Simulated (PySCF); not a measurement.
C2H6BN. Atoms are numbered in the order given.

```xyz
10

B     -0.9018     0.3959     0.1255
H     -2.0199     0.7517    -0.1852
C     -0.1804    -0.7822    -0.6301
C      1.1418    -0.8257    -0.8459
H     -0.7872    -1.5936    -1.0551
H      1.6236    -1.6366    -1.4054
H      1.8090    -0.0312    -0.4868
N     -0.2649     1.0730     1.1696
H     -0.6799     1.8575     1.6556
H      0.6497     0.8098     1.5179
```
Charge 0, spin multiplicity 1.

The structure is a stationary point at ωB97X-D3(BJ)/def2-SVP. One conformer was computed; it need not be the lowest.

Computed with PBE/def2-TZVP in PySCF.

ESP charges are fitted to the potential on shells at 1.4 to 2.0 van der Waals radii. Atomic charges (e):

| atom | Löwdin | IAO | meta-Löwdin | ESP fit |
|---|---|---|---|---|
| B1 | -0.56 | 0.08 | 0.00 | 0.32 |
| H2 | 0.07 | 0.00 | 0.00 | -0.11 |
| C3 | -0.15 | -0.26 | -0.19 | -0.20 |
| C4 | -0.18 | -0.28 | -0.23 | -0.36 |
| H5 | 0.15 | 0.15 | 0.12 | 0.12 |
| H6 | 0.12 | 0.15 | 0.12 | 0.16 |
| H7 | 0.12 | 0.13 | 0.11 | 0.16 |
| N8 | 0.07 | -0.51 | -0.40 | -0.84 |
| H9 | 0.18 | 0.28 | 0.24 | 0.37 |
| H10 | 0.18 | 0.27 | 0.24 | 0.37 |

Computed Mayer and Wiberg (Löwdin basis) orders of the bonds:
| bond | Mayer | Wiberg |
|---|---|---|
| B1–H2 | 0.97 | 0.87 |
| B1–C3 | 1.03 | 1.23 |
| C3–C4 | 1.89 | 2.12 |
| C3–H5 | 0.94 | 0.80 |
| C4–H6 | 0.95 | 0.89 |
| C4–H7 | 0.95 | 0.88 |
| B1–N8 | 1.44 | 1.92 |
| N8–H9 | 0.91 | 0.90 |
| N8–H10 | 0.91 | 0.89 |
